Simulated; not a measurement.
Reactions of `C=C[Se][SiH2]O`.

Calculated with an electronic-structure code (gas phase, PBE0-D4/def2-TZVP geometries, no zero-point term in ΔE). CBS: MP2 limit from def2 TZ/QZ plus the TZ coupled-cluster correction, frozen cores. This one scheme is used for every species. For Se outer-core shells are correlated without core-valence functions, which leaves a few kJ/mol of doubt a bond. Scalar relativity is left out up to krypton. One conformer a species, not always the lowest.

(1) Order these by ΔE at CCSD(T)/CBS, lowest first. (Estimate.)
A. `C=C[Se][SiH2]O` + `S[Si](Cl)(Cl)Cl` → `C=CS[Si](Cl)(Cl)Cl` + `O[SiH2][SeH]`
B. `C=C[Se][SiH2]O` + `CSC=N` → `C=C[Se]C=N` + `CS[SiH2]O`
C. `C=C[Se][SiH2]O` + `CCN[SiH3]` → `C=C[Se]CC` + `O[SiH2]N[SiH3]`
D. `C=C[Se][SiH2]O` + `C=N` → `C=C[Se]C=N` + silanol

Largest T1 diagnostic: 0.013, for `CSC=N`.

## Answers

(1) C (-0.48 eV), A (+0.07 eV), B (+0.23 eV), D (+0.97 eV).

Wall times of runs on species here: PBE0-D4/def2-TZVP vibrational analysis (7 runs), 11 s to 5 min each. They ran on 2 to 4 threads of various AMD EPYC and Arm Neoverse processors (where recorded). Some shared hosts; development build.
